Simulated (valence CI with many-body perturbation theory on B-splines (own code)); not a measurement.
Fm⁸⁵⁺: calculated level list

Method: valence CI with perturbative core correlation (CI+MBPT): five valence electrons over a frozen Dirac-Fock core [Ne], radial functions for each j: 11 s, 11 p, 10 d, 8 f, 5 g, 2 h, with the one-electron correlation potential Σ1, the two-electron term Σ2, the three-electron term Σ3, Breit, model QED; selected CI, second order for the rest, scaled by the run's own slope (own B-spline code, finite nucleus).

The last digits are not significant, and no measured levels were compared; by estimate large intervals hold to a few tenths of a per cent, small ones and those within an open d or f shell to about a per cent. Among the levels kept, up to 3500 cm⁻¹ of a level comes from second order outside the variational space, and about a tenth of that is noise between levels of different J, which matters for small intervals.

Levels 91 to 135 of 175, with energies above the lowest level, (3s^2 3p1/2^2 3p3/2) J=3/2. "Leading %" is the weight of the configuration and term that name the level; weights of strongly mixed levels are sums over their largest components and can fall short, so below about 35 % the name and the second component can differ from the true leading terms, or belong to a minority configuration. In the jj column 3d3/2^4 stands for four electrons in 3d with j = 3/2. Lifetimes count E1, E2, E3, M1 and M2 decay at the calculated energies, and are blank where another channel may lead or the interval is too uncertain; long ones can be off by a factor of two.

| No. | Configuration | Term | J | E (eV) | Leading % | Leading jj | Lifetime | Second component |
| --- | --- | --- | --- | --- | --- | --- | --- | --- |
| 91 | 3s 3p3 3d | 4D° | 5/2 | 3830.0 | 24 | 3s 3p1/2 3p3/2^2 3d3/2 (94 %) | 23.8 fs | 18 % 3s 3p3 3d 4P° |
| 92 | 3s2 3p2 3d | 2F | 7/2 | 3835.2 | 50 | 3s^2 3p3/2^2 3d5/2 (99 %) | 9.94 ps | 39 % 3s2 3p2 3d 4D |
| 93 | 3s2 3p2 3d | 4F | 9/2 | 3837.0 | 65 | 3s^2 3p3/2^2 3d5/2 (99 %) | 11.2 ps | 34 % 3s2 3p2 3d 2G |
| 94 | 3s 3p3 3d | 4F° | 3/2 | 3845.5 | 36 | 3s 3p1/2 3p3/2^2 3d3/2 (91 %) | 18.4 fs | 15 % 3s 3p3 3d 2D° |
| 95 | 3s 3p3 3d | 2G° | 7/2 | 3849.5 | 55 | 3s 3p1/2 3p3/2^2 3d3/2 (96 %) | 16.1 fs | 13 % 3s 3p3 3d 4D° |
| 96 | 3s 3p3 3d | 4P° | 3/2 | 3850.6 | 26 | 3s 3p1/2 3p3/2^2 3d3/2 (85 %) | 14.0 fs | 15 % 3s 3p3 3d 4D° |
| 97 | 3s 3p3 3d | 2F° | 5/2 | 3851.0 | 28 | 3s 3p1/2 3p3/2^2 3d3/2 (99 %) | 18.8 fs | 19 % 3s 3p3 3d 2D° |
| 98 | 3s2 3p2 3d | 2P | 1/2 | 3853.8 | 63 | 3s^2 3p3/2^2 3d5/2 (98 %) | 1.12 ps | 22 % 3s2 3p2 3d 2S |
| 99 | 3s 3p3 3d | 2F° | 5/2 | 3854.8 | 34 | 3s 3p1/2 3p3/2^2 3d3/2 (92 %) | 17.0 fs | 11 % 3s 3p3 3d 4G° |
| 100 | 3s 3p3 3d | 2D° | 5/2 | 3877.0 | 12 | 3s 3p1/2 3p3/2^2 3d3/2 (66 %) | 15.0 fs | 11 % 3s 3p3 3d 4D° |
| 101 | 3s2 3p2 3d | 2D | 5/2 | 3881.5 | 73 | 3s^2 3p3/2^2 3d5/2 (99 %) | 11.7 ps | 18 % 3s2 3p2 3d 4D |
| 102 | 3s 3p3 3d | 2P° | 3/2 | 3882.9 | 14 | 3s 3p1/2 3p3/2^2 3d3/2 (72 %) | 17.4 fs | 11 % 3s 3p3 3d 4D° |
| 103 | 3s 3p3 3d | 4D° | 1/2 | 3888.3 | 52 | 3s 3p1/2 3p3/2^2 3d3/2 (91 %) | 13.5 fs | 33 % 3s 3p3 3d 2P° |
| 104 | 3p5 | 2P° | 3/2 | 3890.3 | 18 | 3s 3p1/2 3p3/2^2 3d3/2 (41 %) | 10.4 fs | 12 % 3s2 3p 3d2 4D° |
| 105 | 3s 3p3 3d | 2P° | 1/2 | 3894.8 | 28 | 3s 3p1/2 3p3/2^2 3d3/2 (84 %) | 9.27 fs | 16 % 3s 3p3 3d 2S° |
| 106 | 3s2 3p2 3d | 2P | 3/2 | 3895.4 | 45 | 3s^2 3p3/2^2 3d5/2 (98 %) | 321 fs | 24 % 3s2 3p2 3d 2D |
| 107 | 3s2 3p2 3d | 2D | 5/2 | 3902.4 | 51 | 3s^2 3p3/2^2 3d5/2 (98 %) | 267 fs | 23 % 3s2 3p2 3d 4P |
| 108 | 3s2 3p 3d2 | 2G° | 7/2 | 3924.6 | 29 | 3s^2 3p3/2 3d3/2^2 (81 %) | 10.7 fs | 22 % 3s2 3p 3d2 2F° |
| 109 | 3s2 3p 3d2 | 4F° | 5/2 | 3942.4 | 17 | 3s^2 3p3/2 3d3/2^2 (53 %) | 7.68 fs | 14 % 3s 3p3 3d 2F° |
| 110 | 3s2 3p 3d2 | 4D° | 1/2 | 3945.4 | 38 | 3s^2 3p3/2 3d3/2^2 (54 %) | 7.78 fs | 14 % 3s2 3p 3d2 2P° |
| 111 | 3s2 3p 3d2 | 4D° | 3/2 | 3952.4 | 13 | 3s^2 3p3/2 3d3/2^2 (55 %) | 8.01 fs | 12 % 3s2 3p 3d2 4F° |
| 112 | 3s2 3p 3d2 | 2P° | 3/2 | 3976.1 | 20 | 3s^2 3p3/2 3d3/2^2 (56 %) | 6.68 fs | 14 % 3s 3p3 3d 2D° |
| 113 | 3s 3p3 3d | 6D° | 9/2 | 4078.8 | 46 | 3s 3p1/2 3p3/2^2 3d5/2 (97 %) | 117 fs | 25 % 3s 3p3 3d 4G° |
| 114 | 3s 3p2 3d2 | 6F | 3/2 | 4083.2 | 16 | 3s 3p1/2 3p3/2 3d3/2^2 (76 %) | 273 fs | 12 % 3s 3p2 3d2 6G |
| 115 | 3s 3p3 3d | 4D° | 7/2 | 4084.6 | 45 | 3s 3p1/2 3p3/2^2 3d5/2 (96 %) | 98.5 fs | 25 % 3s 3p3 3d 6D° |
| 116 | 3s 3p2 3d2 | 6F | 1/2 | 4097.3 | 48 | 3s 3p1/2 3p3/2 3d3/2^2 (93 %) | 131 fs | 29 % 3s 3p2 3d2 4D |
| 117 | 3s 3p2 3d2 | 6G | 5/2 | 4102.1 | 23 | 3s 3p1/2 3p3/2 3d3/2^2 (89 %) | 161 fs | 11 % 3s 3p2 3d2 4F |
| 118 | 3s 3p3 3d | 4G° | 11/2 | 4114.0 | 97 | 3s 3p1/2 3p3/2^2 3d5/2 (97 %) | 150 fs |  |
| 119 | 3s 3p3 3d | 4F° | 9/2 | 4116.3 | 60 | 3s 3p1/2 3p3/2^2 3d5/2 (96 %) | 121 fs | 30 % 3s 3p3 3d 2G° |
| 120 | 3s 3p3 3d | 4D° | 1/2 | 4117.4 | 40 | 3s 3p1/2 3p3/2^2 3d5/2 (90 %) | 89.3 fs | 22 % 3s 3p3 3d 2P° |
| 121 | 3s 3p2 3d2 | 4G | 7/2 | 4120.7 | 23 | 3s 3p1/2 3p3/2 3d3/2^2 (98 %) | 62.2 fs | 20 % 3s 3p2 3d2 6G |
| 122 | 3p4 3d | 4D | 3/2 | 4132.2 | 14 | 3s 3p1/2 3p3/2 3d3/2^2 (53 %) | 37.7 fs | 11 % 3s 3p2 3d2 6F |
| 123 | 3s 3p3 3d | 4D° | 5/2 | 4136.0 | 35 | 3s 3p1/2 3p3/2^2 3d5/2 (92 %) | 85.8 fs | 15 % 3s 3p3 3d 4P° |
| 124 | 3p4 3d | 2F | 7/2 | 4138.4 | 23 | 3p1/2^2 3p3/2^2 3d3/2 (66 %) | 33.4 fs | 20 % 3p4 3d 2G |
| 125 | 3s 3p2 3d2 | 2G | 9/2 | 4140.0 | 27 | 3s 3p1/2 3p3/2 3d3/2^2 (99 %) | 106 fs | 19 % 3s 3p2 3d2 2H |
| 126 | 3p4 3d | 4P | 1/2 | 4141.4 | 34 | 3p1/2^2 3p3/2^2 3d3/2 (65 %) | 39.3 fs | 14 % 3p4 3d 2P |
| 127 | 3s 3p3 3d | 4D° | 3/2 | 4145.7 | 35 | 3s 3p1/2 3p3/2^2 3d5/2 (96 %) | 65.6 fs | 22 % 3s 3p3 3d 2D° |
| 128 | 3s 3p3 3d | 2S° | 1/2 | 4146.2 | 44 | 3s 3p1/2 3p3/2^2 3d5/2 (94 %) | 75.6 fs | 32 % 3s 3p3 3d 2P° |
| 129 | 3s 3p3 3d | 2F° | 7/2 | 4147.2 | 47 | 3s 3p1/2 3p3/2^2 3d5/2 (82 %) | 79.9 fs | 14 % 3s 3p3 3d 4D° |
| 130 | 3s 3p3 3d | 4D° | 5/2 | 4147.9 | 29 | 3s 3p1/2 3p3/2^2 3d5/2 (85 %) | 64.2 fs | 19 % 3s 3p3 3d 4P° |
| 131 | 3p4 3d | 4D | 5/2 | 4148.7 | 23 | 3p1/2^2 3p3/2^2 3d3/2 (70 %) | 21.8 fs | 17 % 3p4 3d 2F |
| 132 | 3s 3p3 3d | 2P° | 3/2 | 4157.7 | 45 | 3s 3p1/2 3p3/2^2 3d5/2 (80 %) | 66.2 fs | 17 % 3s 3p3 3d 4S° |
| 133 | 3s 3p3 3d | 2G° | 9/2 | 4157.9 | 48 | 3s 3p1/2 3p3/2^2 3d5/2 (60 %) | 53.8 fs | 17 % 3s2 3p 3d2 4G° |
| 134 | 3p4 3d | 2D | 3/2 | 4159.3 | 23 | 3s 3p1/2 3p3/2 3d3/2^2 (59 %) | 36.3 fs | 14 % 3s 3p2 3d2 4F |
| 135 | 3s 3p3 3d | 4D° | 7/2 | 4159.9 | 19 | 3s 3p1/2 3p3/2^2 3d5/2 (74 %) | 51.2 fs | 12 % 3s 3p3 3d 2G° |

Time and hardware: the run behind this took 2.1 min (wall time) on one thread of Intel Xeon Platinum 8488C (Sapphire Rapids). The host was shared with other jobs.
